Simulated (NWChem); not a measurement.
|  | SMILES | formula | geometry optimised at |
|---|---|---|---|
| A | N[Se][SeH] | NH3Se2 | PBE-D3(BJ)/def2-SVP |
| B | N[Se]O | NH3SeO | B3LYP/6-31G* (spherical d) |
| C | [Cl][SnH3] | SnH3Cl | PBE-D3(BJ)/def2-SVP |
| D | [Br][Cd][I] | CdIBr | PBE-D3(BJ)/def2-SVP |

### Question
Rank by dipole moment, lowest first, as NWChem gives it at PBE/def2-TZVP; def2 core potentials past Kr. Flexible species stand in one conformer each, which need not be the lowest.

### Answer
D (0.65 D), A (1.69 D), B (2.08 D), C (2.48 D)
